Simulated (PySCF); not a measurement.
PySCF was given this input:
```python
from pyscf import gto, scf, dft

mol = gto.Mole()
mol.atom = '''
    C     2.41049035   -0.32170320    0.91371510
    C     1.57151961   -0.25079038   -0.30065431
    C     0.40966998    0.64866289   -0.43689128
    C    -0.94297859   -0.10718236   -0.47617380
    C    -2.08282331    0.86576106   -0.76064173
    C    -1.17964219   -0.84108017    0.83937272
    H     2.00808795    0.30595260    1.70571581
    H     2.49009629   -1.34802493    1.28583334
    H     3.43638330    0.00620230    0.70744873
    H     1.79866639   -0.91867284   -1.11540489
    H     0.38518179    1.36158618    0.39012731
    H     0.48376161    1.21555236   -1.37390764
    H    -0.89554694   -0.84346481   -1.28577866
    H    -3.03312958    0.33734373   -0.80007415
    H    -2.14274236    1.61918421    0.02240389
    H    -1.93264884    1.37097698   -1.71238927
    H    -1.23336327   -0.13316759    1.66416326
    H    -2.11379835   -1.39776809    0.80396475
    H    -0.36836326   -1.53770698    1.03553720
'''
mol.basis = 'sto-3g'
mol.spin = 1
mol.verbose = 4
mol.build()

mf = dft.UKS(mol)
mf.xc = 'b3lyp'
mf.kernel()
```

**Question.** What does this run give for the <S^2>, number of basis functions, Mulliken (on the basis functions themselves) charges in atom order, nuclear repulsion energy, dipole moment?

**Answer.** 
```json
{
 "<S^2>": "0.754",
 "number_of_basis_functions": "43",
 "Mulliken (on the basis functions themselves) charges in atom order": "C1 -0.24, C2 -0.06, C3 -0.15, C4 -0.04, C5 -0.23, C6 -0.23, H7 0.08, H8 0.08, H9 0.08, H10 0.06, H11 0.07, H12 0.07, H13 0.07, H14 0.07, H15 0.07, H16 0.07, H17 0.07, H18 0.07, H19 0.08",
 "nuclear_repulsion_energy": "247.1035 Eh",
 "dipole_moment": "0.06 D"
}
```

These values belong to the state on which the SCF converged, which isn't shown to be the lowest.
